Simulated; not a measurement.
Hf(C7H7)(C5H4Me) (C₁₃H₁₄Hf). Charge 0, multiplicity 1. Geometry PBE-D4/def2-SVP.

Cartesian coordinates in Å:
```
Hf 0.217 -0.231 0.383
C 2.024 -0.347 -1.082
C 1.726 1.043 -0.843
C 1.503 1.710 0.414
C 1.520 1.153 1.742
C 1.764 -0.210 2.142
C 2.053 -1.351 1.312
C 2.169 -1.412 -0.123
H 2.059 -0.650 -2.139
H 1.561 1.655 -1.742
H 1.195 2.764 0.344
H 1.224 1.838 2.550
H 1.632 -0.422 3.213
H 2.112 -2.317 1.835
H 2.302 -2.418 -0.546
C -1.876 0.229 -0.946
C -1.895 1.125 -2.152
C -1.678 -1.192 -0.943
C -1.822 -1.672 0.399
C -2.107 -0.549 1.237
C -2.138 0.619 0.410
H -1.580 2.157 -1.901
H -2.919 1.186 -2.580
H -1.226 0.750 -2.951
H -1.465 -1.806 -1.828
H -1.736 -2.717 0.724
H -2.280 -0.578 2.321
H -2.341 1.644 0.748
```

In the def2 sets Hf takes a core potential; there is no spin–orbit coupling.

**Question.** Estimate the orbital energies around the gap (eV) with PBE-D4/def2-SVP, PBE-D4/def2-TZVP, r2SCAN-D4/def2-TZVP, PBE0-D4/def2-SVP, PBE0-D4/def2-TZVP.

**Answer.** 
```json
{"orbital": "HOMO−9", "PBE-D4/def2-SVP": "-8.60", "PBE-D4/def2-TZVP": "-8.63", "r2SCAN-D4/def2-TZVP": "-8.98", "PBE0-D4/def2-SVP": "-10.11", "PBE0-D4/def2-TZVP": "-10.09"}
{"orbital": "HOMO−8", "PBE-D4/def2-SVP": "-8.58", "PBE-D4/def2-TZVP": "-8.60", "r2SCAN-D4/def2-TZVP": "-8.94", "PBE0-D4/def2-SVP": "-10.04", "PBE0-D4/def2-TZVP": "-10.03"}
{"orbital": "HOMO−7", "PBE-D4/def2-SVP": "-8.24", "PBE-D4/def2-TZVP": "-8.23", "r2SCAN-D4/def2-TZVP": "-8.52", "PBE0-D4/def2-SVP": "-9.70", "PBE0-D4/def2-TZVP": "-9.64"}
{"orbital": "HOMO−6", "PBE-D4/def2-SVP": "-8.24", "PBE-D4/def2-TZVP": "-8.23", "r2SCAN-D4/def2-TZVP": "-8.52", "PBE0-D4/def2-SVP": "-9.70", "PBE0-D4/def2-TZVP": "-9.64"}
{"orbital": "HOMO−5", "PBE-D4/def2-SVP": "-7.27", "PBE-D4/def2-TZVP": "-7.28", "r2SCAN-D4/def2-TZVP": "-7.55", "PBE0-D4/def2-SVP": "-8.55", "PBE0-D4/def2-TZVP": "-8.52"}
{"orbital": "HOMO−4", "PBE-D4/def2-SVP": "-7.27", "PBE-D4/def2-TZVP": "-7.28", "r2SCAN-D4/def2-TZVP": "-7.55", "PBE0-D4/def2-SVP": "-8.55", "PBE0-D4/def2-TZVP": "-8.52"}
{"orbital": "HOMO−3", "PBE-D4/def2-SVP": "-6.17", "PBE-D4/def2-TZVP": "-6.20", "r2SCAN-D4/def2-TZVP": "-6.41", "PBE0-D4/def2-SVP": "-7.28", "PBE0-D4/def2-TZVP": "-7.26"}
{"orbital": "HOMO−2", "PBE-D4/def2-SVP": "-5.93", "PBE-D4/def2-TZVP": "-5.95", "r2SCAN-D4/def2-TZVP": "-6.14", "PBE0-D4/def2-SVP": "-7.01", "PBE0-D4/def2-TZVP": "-6.99"}
{"orbital": "HOMO−1", "PBE-D4/def2-SVP": "-4.29", "PBE-D4/def2-TZVP": "-4.30", "r2SCAN-D4/def2-TZVP": "-4.35", "PBE0-D4/def2-SVP": "-5.12", "PBE0-D4/def2-TZVP": "-5.07"}
{"orbital": "HOMO", "PBE-D4/def2-SVP": "-4.28", "PBE-D4/def2-TZVP": "-4.29", "r2SCAN-D4/def2-TZVP": "-4.34", "PBE0-D4/def2-SVP": "-5.11", "PBE0-D4/def2-TZVP": "-5.06"}
{"orbital": "LUMO", "PBE-D4/def2-SVP": "-1.89", "PBE-D4/def2-TZVP": "-1.91", "r2SCAN-D4/def2-TZVP": "-1.67", "PBE0-D4/def2-SVP": "-0.95", "PBE0-D4/def2-TZVP": "-0.94"}
{"orbital": "LUMO+1", "PBE-D4/def2-SVP": "-0.66", "PBE-D4/def2-TZVP": "-0.73", "r2SCAN-D4/def2-TZVP": "-0.56", "PBE0-D4/def2-SVP": "0.17", "PBE0-D4/def2-TZVP": "0.13"}
{"orbital": "LUMO+2", "PBE-D4/def2-SVP": "-0.61", "PBE-D4/def2-TZVP": "-0.68", "r2SCAN-D4/def2-TZVP": "-0.49", "PBE0-D4/def2-SVP": "0.22", "PBE0-D4/def2-TZVP": "0.18"}
{"orbital": "LUMO+3", "PBE-D4/def2-SVP": "-0.13", "PBE-D4/def2-TZVP": "-0.41", "r2SCAN-D4/def2-TZVP": "0.17", "PBE0-D4/def2-SVP": "0.59", "PBE0-D4/def2-TZVP": "0.29"}
{"orbital": "LUMO+4", "PBE-D4/def2-SVP": "0.34", "PBE-D4/def2-TZVP": "0.41", "r2SCAN-D4/def2-TZVP": "1.11", "PBE0-D4/def2-SVP": "1.02", "PBE0-D4/def2-TZVP": "1.15"}
{"orbital": "LUMO+5", "PBE-D4/def2-SVP": "0.43", "PBE-D4/def2-TZVP": "0.70", "r2SCAN-D4/def2-TZVP": "1.33", "PBE0-D4/def2-SVP": "1.08", "PBE0-D4/def2-TZVP": "1.47"}
```

Wall time of the runs with 28 atoms in the input: PBE-D4/def2-SVP single point, 9 s; PBE0-D4/def2-SVP single point, 15 s; PBE-D4/def2-TZVP single point, 18 s; r2SCAN-D4/def2-TZVP single point, 31 s; PBE0-D4/def2-TZVP single point, 63 s. They ran on 4 threads of Arm Neoverse V1. Launch command: `dft run in.yaml --threads 4 --pin off --events-out ev --progress --plain --max-ram 6963MiB`. This isn't a like-for-like benchmark. The hosts were shared, so the times are rough. The program was a development build.
